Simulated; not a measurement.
A geometry optimisation of CH3ClMoOS with PBE0-D4/def2-SVP

The starting geometry of this gas-phase singlet was optimised with GFN2-xTB.

```xyz
8

C    -0.3883   -0.4535   -0.4343
Cl    1.2537    2.1743   -1.7125
Mo    0.1092    1.2881   -0.0638
O    -0.4604   -1.9124   -0.2515
S     1.1923    1.2512    1.8034
H    -1.3403    1.9084    0.3223
H    -0.7215   -2.0655    0.6818
H     0.4473   -2.2477   -0.4013
```

Task: Where would you expect an optimisation with PBE0-D4/def2-SVP to take it?

Result: It rearranges, giving a structure given below by its coordinates. Distances that change by over a tenth: C1–O4 (1.47 → 1.29 Å). Contacts that open: O4–H7 (0.98 → 3.57 Å). Contacts that close: S5–H7 (3.99 → 1.35 Å).

The energy falls by 2.77 eV over 27 steps:

```
step  E − E(last) (eV)
   1             2.770
   4             2.269
   7             2.055
  10             1.924
  13             1.155
  15             0.438
  18             0.107
  21             0.007
  24             0.001
  27             0.000
```

Final geometry (Å):

```yaml
atoms:
  - { symbol: C, position_ang: [-0.3857, -0.5836, -0.4233] }
  - { symbol: Cl, position_ang: [1.3302, 1.8345, -1.7916] }
  - { symbol: Mo, position_ang: [0.1058, 1.0313, -0.0338] }
  - { symbol: O, position_ang: [-0.7320, -1.7894, -0.7314] }
  - { symbol: S, position_ang: [0.9055, 0.6535, 2.0725] }
  - { symbol: H, position_ang: [-1.5071, 1.5154, 0.0956] }
  - { symbol: H, position_ang: [0.7094, -0.6592, 2.3311] }
  - { symbol: H, position_ang: [-0.3340, -2.0595, -1.5748] }
```

Frequencies at the end are all real (lowest 80 cm⁻¹). Atoms past krypton carry core potentials, without spin–orbit terms. Run with an electronic-structure code, 98 s on 2 threads of Arm Neoverse V2, on a shared host.
